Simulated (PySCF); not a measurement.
# Electronic absorption of C6H4BrNO2

Compound: C6H4BrNO2.
SMILES: `O=[N+]([O-])C1=CC=CC=C1Br`

Computed with TDDFT CAM-B3LYP/def2-SVPD, vertical, gas phase, core orbitals frozen in the response in PySCF 2.14.0, density-fitted response routines. Geometry: PBE0-D3(BJ)/def2-SVP; no solvent, vibrations or thermal averaging. Relativistic effects, spin–orbit coupling among them, are left out although an element past zinc is present. Torsions of this conformer, `[O:1]=[N+:2]([O-:3])[c:4]1[cH:5][cH:6][cH:7][cH:8][c:9]1[Br:10]`: O1–N2–C4–C5 -143°.

Task: Predict the UV-vis stick spectrum at this level.

Result: 

| state | E (eV) | E (hartree) | f | \|μ\| (D) | main configurations (H = HOMO, L = LUMO) |
| --- | --- | --- | --- | --- | --- |
| S1 | 4.02 | 0.1477 | 0.013 | 0.91 | H-1→L (45%), H-3→L (21%), H-4→L (13%) |
| S2 | 4.53 | 0.1664 | 0.018 | 1.03 | H-4→L (29%), H→L (29%), H-2→L (17%) |
| S3 | 4.59 | 0.1686 | 0.031 | 1.34 | H→L (62%), H-4→L (15%) |
| S4 | 5.29 | 0.1945 | 0.046 | 1.51 | H-2→L (30%), H-1→L (21%), H-4→L (16%) |
| S5 | 5.67 | 0.2084 | 0.024 | 1.06 | H-2→L (37%), H-3→L (26%), H-1→L (14%) |
| S6 | 5.86 | 0.2155 | 0.037 | 1.28 | H→L+3 (55%), H→L+2 (18%), H→L+1 (10%) |

The lowest singlet lies at 4.02 eV (309 nm, ultraviolet) and is weak; its leading configuration is HOMO-1→LUMO (45%). The strongest level in the table is S4 at 5.29 eV (234 nm, f = 0.046). Löwdin shares by element: HOMO carbon 40% or more, bromine 38% (atoms not listed hold the other 22%); LUMO oxygen 39%, nitrogen 24%, carbon 8% or more (atoms not listed hold the other 29%). Weighted by f, the mean energy of these states is 5.16 eV. Of the 6 states listed, 6 reach f = 0.01 and none stays under 0.0005. Orbital energies (eV): HOMO-3 -10.69, HOMO-2 -9.79, HOMO-1 -9.55, HOMO -8.92, LUMO -1.54, LUMO+1 -0.26, LUMO+2 0.37. Singlets were solved by full linear response.

Run time: the TDDFT CAM-B3LYP/def2-SVPD run behind this (14 atoms in its input) took 95 s (wall time) on one thread of Arm Neoverse V1, with a peak memory of 1.5 GiB. The host was shared with other jobs.
